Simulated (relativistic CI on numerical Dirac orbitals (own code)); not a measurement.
## Es⁶²⁺: computed level list

These numbers are calculated, not measured: Dirac-Coulomb-Breit CI, orbitals from a KLI potential per configuration, model QED, unscaled Slater integrals (own radial code, finite nucleus).

CI space (outside the closed core [Ar] 3d10): 4s²4p⁶4d, 4s²4p⁶4f, 4s²4p⁵4d², 4s²4p⁵4d4f, 4s4p⁶4d², 4s4p⁶4d4f, 4s²4p⁶5s, 4s²4p⁶5p, 4s²4p⁶5d, 4s²4p⁵4d5s, 4p⁶4d²4f, 4s²4p⁶5f, 4s4p⁶4f5s, 4s²4p⁵4d5p, 4s²4p⁶5g, 4s²4p⁵4d5d, 4s4p⁶4d5s, 4p⁶4d³, 4p⁵4d⁴, 4p⁵4d³4f, 4p⁶4d4f², 4p⁶4f³, 4p⁵4d²4f², 4p⁵4d4f³, 4p⁶4f²5s, 4s4p⁶4f², 4s4p⁵4f³, 4s4p⁶4f5p, 4s4p⁵4f²5p, 4p⁶4f²5p. Double excitations out of closed p, d and f shells are left out; levels of such configurations are missing from the list, as are those of other unlisted configurations, and high levels can miss mixing partners. These lack a partner that the ground configuration has and come out too high: 4s²4p⁵4d5s, 4s²4p⁵4d5p, 4s²4p⁵4d5d, 4s²4p⁶5d, 4s²4p⁶5f.

The lowest level is 4s²4p⁶4d ²D3/2, with 100 % of that term; Hund's rules for 4s²4p⁶4d give ²D with J = 3/2, in agreement.

| No. | Configuration | Term | J | E (10³ cm⁻¹) | % | Next component (%) | Landé g | jj configuration (%) |
| --- | --- | --- | --- | --- | --- | --- | --- | --- |
| 1 | 4s²4p⁶4d | ²D | 3/2 | 0.0 | 100 |  | 0.789 | 4d3/2 (100) |
| 2 | 4s²4p⁶4d | ²D | 5/2 | 712.6 | 100 |  | 1.191 | 4d5/2 (100) |
| 3 | 4s²4p⁵4d² | ⁴D° | 3/2 | 1996.9 | 36 | 26 ⁴F° | 0.948 | 4p3/2^3 4d3/2^2 (99) |
| 4 | 4s²4p⁵4d² | ⁴D° | 1/2 | 2021.7 | 79 | 19 ²P° | 0.169 | 4p3/2^3 4d3/2^2 (96) |
| 5 | 4s²4p⁵4d² | ⁴F° | 5/2 | 2043.8 | 32 | 24 ²D° | 1.002 | 4p3/2^3 4d3/2^2 (99) |
| 6 | 4s²4p⁵4d² | ²G° | 7/2 | 2056.1 | 35 | 28 ⁴G° | 1.017 | 4p3/2^3 4d3/2^2 (100) |
| 7 | 4s²4p⁵4d² | ²P° | 3/2 | 2166.0 | 35 | 20 ⁴P° | 1.315 | 4p3/2^3 4d3/2^2 (99) |
| 8 | 4s²4p⁵4d² | ⁴D° | 5/2 | 2671.0 | 47 | 21 ⁴P° | 1.272 | 4p3/2^3 4d3/2 4d5/2 (99) |
| 9 | 4s²4p⁵4d² | ⁴G° | 9/2 | 2707.1 | 69 | 20 ²G° | 1.166 | 4p3/2^3 4d3/2 4d5/2 (100) |
| 10 | 4s²4p⁵4d² | ⁴F° | 7/2 | 2720.0 | 42 | 32 ⁴D° | 1.243 | 4p3/2^3 4d3/2 4d5/2 (98) |
| 11 | 4s²4p⁵4d² | ⁴D° | 3/2 | 2746.9 | 47 | 34 ²D° | 1.096 | 4p3/2^3 4d3/2 4d5/2 (98) |
| 12 | 4s²4p⁵4d² | ⁴P° | 5/2 | 2751.4 | 37 | 34 ²F° | 1.200 | 4p3/2^3 4d3/2 4d5/2 (99) |
| 13 | 4s²4p⁵4d² | ²H° | 11/2 | 2763.4 | 74 | 26 ⁴G° | 1.128 | 4p3/2^3 4d3/2 4d5/2 (99) |
| 14 | 4s²4p⁵4d² | ²G° | 7/2 | 2771.3 | 45 | 30 ²F° | 1.067 | 4p3/2^3 4d3/2 4d5/2 (99) |
| 15 | 4s²4p⁵4d² | ²S° | 1/2 | 2799.6 | 35 | 30 ⁴P° | 1.625 | 4p3/2^3 4d3/2 4d5/2 (100) |
| 16 | 4s²4p⁵4d² | ²F° | 7/2 | 2831.5 | 33 | 32 ²G° | 1.126 | 4p3/2^3 4d3/2 4d5/2 (99) |
| 17 | 4s²4p⁵4d² | ⁴D° | 5/2 | 2835.6 | 46 | 40 ²D° | 1.233 | 4p3/2^3 4d3/2 4d5/2 (99) |
| 18 | 4s²4p⁵4d² | ⁴S° | 3/2 | 2854.1 | 37 | 29 ²D° | 1.459 | 4p3/2^3 4d3/2 4d5/2 (99) |
| 19 | 4s²4p⁵4d² | ²G° | 9/2 | 2862.8 | 65 | 20 ²H° | 1.092 | 4p3/2^3 4d3/2 4d5/2 (100) |
| 20 | 4s²4p⁵4d² | ²F° | 5/2 | 2908.7 | 51 | 36 4s²4p⁶4f ²F° | 0.878 | 4p3/2^3 4d3/2 4d5/2 (62) |
| 21 | 4s²4p⁵4d² | ²D° | 3/2 | 3019.0 | 45 | 25 ⁴F° | 0.865 | 4p3/2^3 4d3/2 4d5/2 (98) |
| 22 | 4s²4p⁵4d² | ²P° | 1/2 | 3088.5 | 74 | 20 ⁴D° | 0.633 | 4p3/2^3 4d3/2 4d5/2 (96) |
| 23 | 4s²4p⁶4f | ²F° | 7/2 | 3307.3 | 75 | 12 4s²4p⁵4d² ²F° | 1.161 | 4f7/2 (75) |
| 24 | 4s²4p⁶4f | ²F° | 5/2 | 3307.5 | 61 | 28 4s²4p⁵4d² ²F° | 0.866 | 4f5/2 (61) |
| 25 | 4s²4p⁵4d² | ⁴G° | 11/2 | 3415.2 | 74 | 26 ²H° | 1.216 | 4p3/2^3 4d5/2^2 (99) |
| 26 | 4s²4p⁵4d² | ²D° | 5/2 | 3453.1 | 52 | 19 ²F° | 1.206 | 4p3/2^3 4d5/2^2 (100) |
| 27 | 4s²4p⁵4d² | ⁴F° | 9/2 | 3475.9 | 51 | 42 ²G° | 1.200 | 4p3/2^3 4d5/2^2 (99) |
| 28 | 4s²4p⁵4d² | ²F° | 7/2 | 3521.8 | 46 | 37 ⁴D° | 1.229 | 4p3/2^3 4d5/2^2 (89) |
| 29 | 4s²4p⁵4d² | ²P° | 1/2 | 3527.1 | 59 | 26 ²S° | 1.105 | 4p3/2^3 4d5/2^2 (100) |
| 30 | 4s²4p⁵4d² | ²P° | 3/2 | 3648.3 | 56 | 23 ²D° | 1.280 | 4p3/2^3 4d5/2^2 (100) |
| 31 | 4s²4p⁵4d² | ²F° | 7/2 | 3686.7 | 39 | 24 ⁴D° | 1.147 | 4p3/2^3 4d5/2^2 (84) |
| 32 | 4s²4p⁵4d² | ²P° | 3/2 | 3771.2 | 55 | 17 ²D° | 1.280 | 4p3/2^3 4d5/2^2 (97) |
| 33 | 4s²4p⁵4d² | ²D° | 5/2 | 3795.8 | 56 | 14 ²F° | 1.161 | 4p3/2^3 4d5/2^2 (97) |
| 34 | 4s²4p⁵4d4f | ⁴G | 5/2 | 5003.5 | 84 | 12 ²F | 0.620 | 4p3/2^3 4d3/2 4f5/2 (99) |
| 35 | 4s²4p⁵4d4f | ²I | 11/2 | 5093.5 | 47 | 33 ⁴I | 0.965 | 4p3/2^3 4d3/2 4f5/2 (100) |
| 36 | 4s²4p⁵4d4f | ⁴G | 7/2 | 5098.2 | 39 | 32 ⁴H | 0.885 | 4p3/2^3 4d3/2 4f5/2 (95) |
| 37 | 4s²4p⁵4d4f | ⁴F | 3/2 | 5120.5 | 36 | 26 ²D | 0.839 | 4p3/2^3 4d3/2 4f5/2 (99) |
| 38 | 4s²4p⁵4d4f | ⁴D | 1/2 | 5128.6 | 64 | 31 ²P | 0.297 | 4p3/2^3 4d3/2 4f5/2 (98) |
| 39 | 4s²4p⁵4d4f | ²D | 5/2 | 5140.1 | 29 | 27 ⁴F | 1.022 | 4p3/2^3 4d3/2 4f5/2 (97) |
| 40 | 4s²4p⁵4d4f | ⁴H | 9/2 | 5140.4 | 32 | 29 ²H | 0.917 | 4p3/2^3 4d3/2 4f5/2 (100) |
| 41 | 4s²4p⁵4d4f | ²F | 7/2 | 5168.0 | 31 | 27 ²G | 1.020 | 4p3/2^3 4d3/2 4f5/2 (99) |
| 42 | 4s²4p⁵4d4f | ⁴F | 3/2 | 5193.7 | 67 | 16 ⁴D | 0.605 | 4p3/2^3 4d3/2 4f5/2 (92) |
| 43 | 4s²4p⁵4d4f | ⁴F | 5/2 | 5207.0 | 35 | 26 ⁴G | 0.919 | 4p3/2^3 4d3/2 4f5/2 (94) |
| 44 | 4s²4p⁵4d4f | ²H | 9/2 | 5250.5 | 38 | 29 ⁴H | 0.992 | 4p3/2^3 4d3/2 4f5/2 (97) |
| 45 | 4s²4p⁵4d4f | ⁴G | 7/2 | 5264.2 | 32 | 24 ²G | 0.962 | 4p3/2^3 4d3/2 4f5/2 (95) |
| 46 | 4s²4p⁵4d4f | ⁴P | 1/2 | 5268.4 | 48 | 25 ²S | 1.874 | 4p3/2^3 4d3/2 4f5/2 (92) |
| 47 | 4s²4p⁵4d4f | ²D | 5/2 | 5325.0 | 33 | 19 ⁴F | 1.118 | 4p3/2^3 4d3/2 4f5/2 (98) |
| 48 | 4s²4p⁵4d4f | ⁴D | 7/2 | 5326.6 | 26 | 24 ²G | 1.143 | 4p3/2^3 4d3/2 4f7/2 (96) |
| 49 | 4s²4p⁵4d4f | ²P | 3/2 | 5332.5 | 27 | 25 ⁴D | 1.240 | 4p3/2^3 4d3/2 4f5/2 (92) |
| 50 | 4s²4p⁵4d4f | ²H | 11/2 | 5354.5 | 38 | 30 ⁴G | 1.137 | 4p3/2^3 4d3/2 4f7/2 (98) |
| 51 | 4s²4p⁵4d4f | ⁴F | 9/2 | 5367.5 | 39 | 34 ⁴G | 1.191 | 4p3/2^3 4d3/2 4f7/2 (94) |
| 52 | 4s²4p⁵4d4f | ⁴I | 13/2 | 5387.1 | 52 | 37 ²I | 1.102 | 4p3/2^3 4d3/2 4f7/2 (93) |
| 53 | 4s²4p⁵4d4f | ⁴D | 7/2 | 5398.2 | 31 | 21 ²F | 1.179 | 4p3/2^3 4d3/2 4f7/2 (97) |
| 54 | 4s²4p⁵4d4f | ²F | 5/2 | 5399.2 | 41 | 22 ⁴D | 1.058 | 4p3/2^3 4d3/2 4f7/2 (91) |
| 55 | 4s²4p⁵4d4f | ²G | 9/2 | 5416.0 | 34 | 31 ²H | 1.056 | 4p3/2^3 4d3/2 4f7/2 (96) |
| 56 | 4s²4p⁵4d4f | ⁴G | 9/2 | 5448.7 | 33 | 23 ²G | 1.101 | 4p3/2^3 4d3/2 4f7/2 (95) |
| 57 | 4s²4p⁵4d4f | ²F | 5/2 | 5454.4 | 54 | 21 ²D | 0.947 | 4p3/2^3 4d3/2 4f7/2 (95) |
| 58 | 4s²4p⁵4d4f | ²P | 3/2 | 5465.4 | 26 | 25 ²D | 1.274 | 4p3/2^3 4d3/2 4f7/2 (96) |
| 59 | 4s²4p⁵4d4f | ²G | 7/2 | 5465.7 | 41 | 17 ⁴D | 1.033 | 4p3/2^3 4d3/2 4f7/2 (94) |
| 60 | 4s²4p⁵4d4f | ⁴H | 11/2 | 5478.1 | 39 | 25 ²H | 1.069 | 4p3/2^3 4d3/2 4f7/2 (94) |
| 61 | 4s²4p⁵4d4f | ²G | 7/2 | 5488.5 | 29 | 23 ⁴D | 1.096 | 4p3/2^3 4d3/2 4f7/2 (95) |
| 62 | 4s²4p⁵4d4f | ²D | 3/2 | 5503.5 | 49 | 26 ²P | 0.975 | 4p3/2^3 4d3/2 4f7/2 (88) |
| 63 | 4s²4p⁵4d4f | ⁴P | 5/2 | 5510.8 | 34 | 28 ²D | 1.307 | 4p3/2^3 4d3/2 4f7/2 (98) |
| 64 | 4s²4p⁵4d4f | ²P | 1/2 | 5527.0 | 51 | 26 ²S | 1.045 | 4p3/2^3 4d3/2 4f7/2 (91) |
| 65 | 4s²4p⁵4d² | ⁴G° | 5/2 | 5676.9 | 48 | 40 ²F° | 0.753 | 4p1/2 4p3/2^4 4d3/2^2 (99) |
| 66 | 4s²4p⁵4d4f | ⁴F | 5/2 | 5823.8 | 31 | 28 ⁴D | 1.163 | 4p3/2^3 4d5/2 4f5/2 (97) |
| 67 | 4s²4p⁵4d4f | ⁴F | 7/2 | 5836.2 | 40 | 18 ⁴G | 1.133 | 4p3/2^3 4d5/2 4f5/2 (96) |
| 68 | 4s²4p⁵4d4f | ⁴P | 3/2 | 5836.4 | 41 | 23 ⁴D | 1.471 | 4p3/2^3 4d5/2 4f5/2 (98) |
| 69 | 4s²4p⁵4d4f | ⁴H | 11/2 | 5857.8 | 43 | 41 ²H | 1.099 | 4p3/2^3 4d5/2 4f5/2 (97) |
| 70 | 4s²4p⁵4d4f | ⁴G | 9/2 | 5870.8 | 41 | 25 ⁴F | 1.156 | 4p3/2^3 4d5/2 4f5/2 (94) |

Energies count from the lowest computed level; ° marks odd parity. Filled j subshells are mostly left out of the jj labels.

The mean weight of the leading LS term, summed over parents, in these 70 levels is 47 %, and that of the leading jj configuration (from the same eigenvectors) 95 %, so jj coupling describes them better and the LS labels are nominal.

At this charge energies of transitions that change n are usually good to better than 1 %, and those within a shell (Δn = 0) to a few per cent.

LS names give the leading component of a level, which can be under half, so a name can repeat, a term be missing and a line seem to break the LS rules.

The run behind this took 14 s of wall time on one thread of Arm Neoverse V1. The host was shared with other jobs.
